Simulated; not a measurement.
Pr4+, configuration [Xe] 4f1.

Method: scalar-relativistic Kohn-Sham, BLYP, spin-unpolarised, spherical densities, point nucleus; computed with a radial shooting solver on a logarithmic mesh with Libxc functionals.

Energy parts (eV):
| part | energy |
|---|---|
| total | -251304.54 |
| kinetic | 266943.16 |
| electron-nucleus | -606937.49 |
| Hartree | 94533.69 |
| exchange-correlation | -5843.90 |

Orbitals (lengths in bohr, moments of r in powers of bohr):
| orbital | occ. | eigenvalue (eV) | <1/r> | <r> |
|---|---|---|---|---|
| 1s | 2 | -41872.91 | 64.70 | 0.02409 |
| 2s | 2 | -6779.561 | 14.93 | 0.1031 |
| 2p | 6 | -6071.481 | 14.11 | 0.09055 |
| 3s | 2 | -1504.542 | 5.429 | 0.2724 |
| 3p | 6 | -1280.352 | 5.136 | 0.2705 |
| 3d | 10 | -965.4882 | 4.873 | 0.2476 |
| 4s | 2 | -339.8706 | 2.279 | 0.6196 |
| 4p | 6 | -266.2089 | 2.104 | 0.6550 |
| 4d | 10 | -160.7461 | 1.846 | 0.7166 |
| 5s | 2 | -80.7646 | 0.9315 | 1.427 |
| 5p | 6 | -61.1072 | 0.8141 | 1.612 |
| 4f | 1 | -48.3560 | 1.362 | 0.9318 |

The highest occupied level is 4f at -48.356 eV. For comparison, the ionisation energy in NIST's Atomic Spectra Database is 57.53 eV (semi-empirical). In exact Kohn-Sham theory the highest level is minus the ionisation energy, but local and semilocal functionals leave it too shallow, through self-interaction and a potential that decays too fast; potentials with the right tail come closer.

Beside tabulated values, note that spin-unpolarised runs miss the spin-polarisation part of the exchange energy of open shells.

The calculation behind this took 0.14 s of wall time on one thread (processor not recorded).
